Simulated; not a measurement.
The numbers below are computed, except where a source is named.
All-electron atom: Lu37+ in [Ar] 3d8 4s2 4p4 4d2 (not the ground configuration). Code: a radial shooting solver on a logarithmic mesh with Libxc functionals. Model: scalar-relativistic Kohn-Sham, OLYP, spin-unpolarised, spherical densities, finite nucleus; Fermi nuclear charge, rms radius 5.37 fm.

Local quantities along the radius. ELF = 1/(1 + alpha^2) is the electron localisation function; alpha = (tau - tau_W)/tau_unif compares the Pauli kinetic energy density with that of the uniform gas; s = |grad rho|/(2 (3 pi^2)^(1/3) rho^(4/3)) is the reduced gradient. tau is taken from the large components.

r (bohr),ELF,alpha,s
0.0007966,0.999,0.02311,0.9832
0.0008982,0.999,0.02335,0.9201
0.001013,0.999,0.02369,0.8640
0.001142,0.999,0.02414,0.8142
0.001287,0.999,0.02472,0.7703
0.001452,0.999,0.02546,0.7317
0.001637,0.999,0.02637,0.6981
0.001845,0.999,0.02750,0.6691
0.002081,0.999,0.02888,0.6444
0.002346,0.999,0.03057,0.6236
0.002645,0.999,0.03263,0.6065
0.002982,0.999,0.03517,0.5930
0.003362,0.999,0.03831,0.5828
0.003791,0.998,0.04221,0.5760
0.004274,0.998,0.04709,0.5725
0.004819,0.997,0.05329,0.5721
0.005434,0.996,0.06122,0.5750
0.006127,0.995,0.07154,0.5813
0.006908,0.993,0.08515,0.5909
0.007788,0.989,0.1034,0.6040
0.008781,0.984,0.1283,0.6205
0.009901,0.974,0.1628,0.6402
0.01116,0.957,0.2114,0.6623
0.01259,0.927,0.2807,0.6856
0.01419,0.874,0.3796,0.7072
0.016,0.788,0.5194,0.7224
0.01804,0.665,0.7091,0.7238
0.02034,0.528,0.9452,0.7018
0.02293,0.413,1.193,0.6476
0.02586,0.345,1.377,0.5612
0.02916,0.333,1.415,0.4573
0.03314,0.380,1.277,0.3580
0.03736,0.473,1.056,0.3003
0.04212,0.587,0.8393,0.2841
0.0475,0.684,0.6791,0.3028
0.05355,0.743,0.5879,0.3458
0.06038,0.757,0.5665,0.4034
0.06808,0.720,0.6231,0.4657
0.07676,0.621,0.7813,0.5176
0.08654,0.471,1.059,0.5319
0.09758,0.344,1.380,0.4775
0.11,0.307,1.504,0.3608
0.124,0.374,1.295,0.2537
0.1399,0.521,0.9584,0.2218
0.1577,0.666,0.7080,0.2654
0.1778,0.744,0.5874,0.3583
0.2005,0.743,0.5880,0.4824
0.226,0.643,0.7452,0.6212
0.2548,0.422,1.169,0.7251
0.2873,0.232,1.817,0.6865
0.324,0.210,1.938,0.4927
0.3653,0.365,1.318,0.3762
0.4118,0.610,0.8002,0.4496
0.4643,0.739,0.5945,0.6587
0.5236,0.743,0.5878,0.9868
0.5903,0.644,0.7440,1.490
0.6656,0.429,1.153,2.305
0.7504,0.179,2.140,3.732
0.8461,0.042,4.765,6.456
0.954,0.006,12.85,12.05
1.076,0.001,42.48,24.63
1.213,0.000,177.6,56.90
1.367,0.000,974.7,148.6

On this mesh the ELF has minima near r = 0.029, 0.11, 0.32 bohr, which separate the shells, and maxima near 0.060 (0.76), 0.18 (0.74), 0.52 (0.74).

The calculation behind this needed 0.13 s of wall time on one thread (processor not recorded).
